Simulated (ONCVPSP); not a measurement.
**Transferability test, ONCV potential for Es (Z = 99)**

ONCVPSP 4.0.1 input, shortened (lines: element, Z, core and valence counts, functional; n l f; lmax; l rc ep ncon nbas qcut; lloc lpopt rc5 dvloc0; l nproj debl; icmod fcfact rcfact), PBE, fully relativistic:

```
  Es 99.00   12    6        4      upf
    1    0    2.00
    2    0    2.00
    2    1    6.00
    3    0    2.00
    3    1    6.00
    3    2   10.00
    4    0    2.00
    4    1    6.00
    4    2   10.00
    4    3   14.00
    5    0    2.00
    5    1    6.00
    5    2   10.00
    5    3   10.00
    6    0    2.00
    6    1    6.00
    6    2    1.00
    7    0    2.00
    3
    0    1.90    0.00    3    8    7.50
    1    2.05    0.00    4    7    5.30
    2    1.15    0.00    5    9   11.60
    3    1.05    0.00    3    8   11.00
    4    5    0.90    1.00
    0    2    3.90
    1    3    3.50
    2    2    1.60
    3    2    0.60
    3    5.75    1.60
```

Open shells are filled in proportion to 2j + 1.

Energies are relative to the spin-unpolarised reference configuration 5d10 5f10 6s2 6p6 6d1 7s2; without spin polarisation the order of configurations can differ from experiment. Not all tests gave a result: 1 of 4 tests not solved or not reliable.

```
    valence configuration  charge  ΔE all-electron (eV)  error AE − PS (meV)
5d10 5f11 6s2 6p6 6d0 7s2       0                -5.392                  +20
5d10 5f11 6s2 6p6 6d0 7s1      +1                 1.296                  +24
5d10 5f11 6s2 6p6 6d1 7s0      +1                 4.455                  +24
```

Note: ghosts flagged at negative energy: s at -596.3 eV, p3/2 at -35.6 eV; GHOST(+) flagged for p1/2 at 46.7 eV. A true bound ghost makes a file unfit for plane-wave use.

The ONCVPSP run behind this took 11 s of wall time on one thread (processor not recorded).
